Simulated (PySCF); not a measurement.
## BkH₂, broken-symmetry Ms = 3/2: data card

All numbers come from PySCF, UPBE0, basis Bk Stuttgart RSC 1997 with ECP60, H def2-TZVP (scalar-relativistic core potentials, no spin–orbit coupling, density fitting).

The structure is a minimum.

```
Point group                                                                   : C2v
Bond lengths                                                                  : Bk–H 2.033 Å (×2)
Bond angles                                                                   : H–Bk–H 106.0°
Zero-point energy                                                             : 18.9 kJ/mol
Principal polarisabilities                                                    : 27.2, 58.4, 76.0 bohr³
Rotational constants                                                          : 5.635, 3.169, 2.029 cm⁻¹
Rotational symmetry number                                                    : 2
Principal quadrupole moments (Buckingham, traceless) about the centre of mass : -11.07, -0.64, 11.71 D Å
Spin squared ⟨S²⟩                                                             : 4.773
Heat capacity Cp at 298.15 K                                                  : 39.3 J/(mol K)
Enthalpy at 298.15 K above 0 K                                                : 10.49 kJ/mol
Lowest empty level (α)                                                        : -1.48 eV
Highest occupied level (β)                                                    : -4.21 eV
Dipole moment                                                                 : 5.44 D
Entropy at 298.15 K and 1 bar (electronic part: spin only)                    : 254.8 J/(mol K)
```

Harmonic modes (masses in u: Bk 247.070, H 1.008):
```csv
ω (cm⁻¹),IR (km/mol),μ (u)
540,59.1,1.01
1303,481,1.01
1322,703,1.01
```

Charges (e):
| atom | Mulliken | Löwdin | polar tensor | spin (Mulliken) | Mayer order to Bk1 |
| --- | --- | --- | --- | --- | --- |
| Bk1 | 0.70 | 0.58 | 1.04 | 3.04 | – |
| H2 | -0.35 | -0.29 | -0.52 | -0.02 | 0.82 |
| H3 | -0.35 | -0.29 | -0.52 | -0.01 | 0.83 |

Mulliken populations on Bk1 (electrons outside its core potential): s 4.84, p 12.03, d 10.52, f 8.91.

The determinant is spin-contaminated (⟨S²⟩ = 4.77, pure value 3.75). The spin densities have lower symmetry than the nuclear frame, so modes carry no symmetry labels. Only a few start shapes were tried, so a lower isomer may exist. Other spin states or occupations of the open shell can lie lower. The pruned grid is coarse for the open f shell: energies are uncertain by about 2 kJ/mol and soft modes are noisy. At this level a octet minimum of C2v symmetry lies 154 kJ/mol below this structure. No spin–orbit coupling is included, which matters more the heavier the element.

The final relaxation and frequency run took roughly 4 core-minutes on a shared host.
